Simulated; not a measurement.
Species: Md I. Configuration: [Rn] 5f13 6d1 7s1 (not the ground configuration).

Calculated with a radial shooting solver on a logarithmic mesh with Libxc functionals: scalar-relativistic Kohn-Sham, PBE, spin-polarised, spherical densities, finite nucleus; open shells are filled with parallel spins first (spin-orbit coupling, left out, can overturn this in heavy ions); Fermi nuclear charge, rms radius 5.89 fm (estimated from 0.836 A^(1/3) + 0.57 fm).

Energy parts (hartree):
total: -35608.3005
kinetic: 43749.7303
electron-nucleus: -91881.7220
Hartree: 13084.6278
exchange-correlation: -560.9366

Orbitals (lengths in bohr, moments of r in powers of bohr; r(90%) holds 90 % of the orbital's charge):
| orbital | occ. | eigenvalue (hartree) | r(90%) | <1/r> | <r^4> |
|---|---|---|---|---|---|
| 1s up | 1 | -5373.106 | 0.0221 | 146.7 | 1.171e-07 |
| 1s down | 1 | -5373.106 | 0.0221 | 146.7 | 1.171e-07 |
| 2s up | 1 | -1042.558 | 0.0777 | 34.66 | 0.00001525 |
| 2s down | 1 | -1042.557 | 0.0777 | 34.66 | 0.00001525 |
| 2p up | 3 | -834.1002 | 0.0779 | 27.27 | 0.00001547 |
| 2p down | 3 | -834.0998 | 0.0779 | 27.27 | 0.00001547 |
| 3s up | 1 | -270.7745 | 0.189 | 12.64 | 0.0005362 |
| 3s down | 1 | -270.7692 | 0.189 | 12.64 | 0.0005362 |
| 3p up | 3 | -214.1073 | 0.202 | 10.60 | 0.0006937 |
| 3p down | 3 | -214.1016 | 0.202 | 10.60 | 0.0006937 |
| 3d up | 5 | -171.8490 | 0.190 | 9.712 | 0.0005440 |
| 3d down | 5 | -171.8444 | 0.190 | 9.713 | 0.0005439 |
| 4s up | 1 | -72.50559 | 0.393 | 5.542 | 0.01034 |
| 4s down | 1 | -72.50203 | 0.393 | 5.542 | 0.01034 |
| 4p up | 3 | -54.06784 | 0.433 | 4.740 | 0.01517 |
| 4p down | 3 | -54.06487 | 0.433 | 4.740 | 0.01517 |
| 4d up | 5 | -37.96318 | 0.457 | 4.273 | 0.01859 |
| 4d down | 5 | -37.95982 | 0.457 | 4.273 | 0.01859 |
| 4f up | 7 | -21.78200 | 0.459 | 3.933 | 0.01866 |
| 4f down | 7 | -21.77679 | 0.459 | 3.933 | 0.01865 |
| 5s up | 1 | -16.67811 | 0.783 | 2.571 | 0.1666 |
| 5s down | 1 | -16.66247 | 0.783 | 2.572 | 0.1664 |
| 5p up | 3 | -10.75041 | 0.897 | 2.176 | 0.2856 |
| 5p down | 3 | -10.73078 | 0.897 | 2.177 | 0.2853 |
| 5d up | 5 | -5.21349 | 1.06 | 1.829 | 0.5485 |
| 5d down | 5 | -5.19102 | 1.06 | 1.830 | 0.5481 |
| 6s up | 1 | -2.27665 | 1.75 | 1.082 | 4.167 |
| 6s down | 1 | -2.25405 | 1.75 | 1.081 | 4.154 |
| 6p up | 3 | -0.94064 | 2.33 | 0.8123 | 12.92 |
| 6p down | 3 | -0.91649 | 2.32 | 0.8148 | 12.65 |
| 5f up | 7 | -0.21080 | 1.77 | 1.242 | 5.960 |
| 5f down | 6 | -0.18622 | 1.76 | 1.245 | 5.636 |
| 7s up | 1 | -0.17184 | 5.59 | 0.3305 | 421.3 |
| 7s down | 0 | -0.12777 | 5.49 | 0.3354 | 399.1 |
| 6d up | 1 | -0.03309 | 7.44 | 0.3286 | 1517 |

The highest occupied level is 6d up at -0.900 eV. The configuration is held as typed, so some empty levels lie below it. The spin density at the nucleus is 265.6 e/bohr^3 (1s 0.9, 2s -0.8, 3s -5.4, 4s 5.3, 5s -16.9, 6s 3.2, 7s 279.3). The density falls to 0.001 e/bohr^3 at r = 4.89 bohr. Summed over all electrons, <r^2> = 93.20 bohr^2, which gives a Langevin (diamagnetic) susceptibility term of -73.8 x 10^-6 cm^3/mol. The electron density at the nucleus is 1.496e+07 e/bohr^3 (large components only).

Run time: the run behind this took 0.52 s of wall time on one thread (processor not recorded).
